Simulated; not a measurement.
Results of a calculation; reference values are marked as such.
Rn3+, configuration [Hg] 6p3. Level of theory: scalar-relativistic Kohn-Sham, PBE, spin-unpolarised, spherical densities, point nucleus (a radial shooting solver on a logarithmic mesh with Libxc functionals).

Unscreened Slater integrals over Kohn-Sham orbitals (hartree).

F0(6p,6p): 0.41638
F2(6p,6p): 0.22932
F0(6p,6s): 0.45288
G1(6p,6s): 0.28562
F0(6p,5d): 0.50618
F2(6p,5d): 0.16956
G1(6p,5d): 0.057644
G3(6p,5d): 0.052478
F0(6p,5p): 0.51936
F2(6p,5p): 0.13883
G0(6p,5p): 0.024147
G2(6p,5p): 0.033141
F0(6s,6s): 0.50681
F0(6s,5d): 0.59579
G2(6s,5d): 0.11451
F0(6s,5p): 0.61686
G1(6s,5p): 0.051952
F0(5d,5d): 0.84211
F2(5d,5d): 0.44540
F4(5d,5d): 0.30083
F0(5d,5p): 0.92089
F2(5d,5p): 0.47569
G1(5d,5p): 0.58720
G3(5d,5p): 0.36833
F0(5p,5p): 1.0324
F2(5p,5p): 0.55800

Derived for the open shells (J is the average intra-shell exchange parameter used in DFT+U). 6p: J = F2/5 = 0.04586 hartree.

Cost: the run behind this took 0.18 s on one thread (processor not recorded).
